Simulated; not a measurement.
I3Sb, triplet, at the geometry of the source list (a higher spin typed on purpose: for a closed-shell molecule this is an excited state) (core potentials on I, Sb). Base run: the program with B3LYP/def2-SV(P).

Geometry (Å):
```xyz
4

Sb     0.0007     0.0020     0.9947
I     -1.8707    -1.5050    -0.3320
I     -0.3678     2.3707    -0.3311
I      2.2379    -0.8677    -0.3316
```
Charge 0, spin multiplicity 3.
Orbitals are unrestricted.
All else is at the program's defaults.
Base energy -1133.71761 Eh.

The base run was repeated with changes; each row names its change, and settings that it needs were set with it.

```json
[
 {"change": "base", "ΔE vs base (eV)": "0.00", "<S^2>": "2.008"},
 {"change": "charge = 0; multiplicity = 5", "ΔE vs base (eV)": "…", "<S^2>": "…"},
 {"change": "charge = 1; multiplicity = 4", "ΔE vs base (eV)": "9.06", "<S^2>": "3.759"},
 {"change": "reference = restricted open-shell", "ΔE vs base (eV)": "0.03", "<S^2>": "2.000"},
 {"change": "charge = 1; multiplicity = 2; reference = restricted open-shell", "ΔE vs base (eV)": "5.91", "<S^2>": "0.750"},
 {"change": "charge = -1; multiplicity = 2", "ΔE vs base (eV)": "-4.39", "<S^2>": "0.752"},
 {"change": "charge = 1; multiplicity = 2", "ΔE vs base (eV)": "5.88", "<S^2>": "0.759"},
 {"change": "charge = 2; multiplicity = 3", "ΔE vs base (eV)": "…", "<S^2>": "…"},
 {"change": "charge = 0; multiplicity = 7", "ΔE vs base (eV)": "7.35", "<S^2>": "12.006"},
 {"change": "charge = 0; multiplicity = 1", "ΔE vs base (eV)": "…", "<S^2>": "…"}
]
```

What belongs in the gaps?


- charge = 0; multiplicity = 5, ΔE vs base (eV): 3.50
- charge = 0; multiplicity = 5, <S^2>: 6.005
- charge = 2; multiplicity = 3, ΔE vs base (eV): 19.64
- charge = 2; multiplicity = 3, <S^2>: 2.010
- charge = 0; multiplicity = 1, ΔE vs base (eV): -3.22
- charge = 0; multiplicity = 1, <S^2>: 0.000

All states are at the same geometry, so the differences are vertical. Another spin state of an ion may lie lower. Anions depend strongly on diffuse functions, and one that lies above the neutral species isn't bound at this level. A row whose <S^2> is well above S(S+1) is a mixture of spin states.
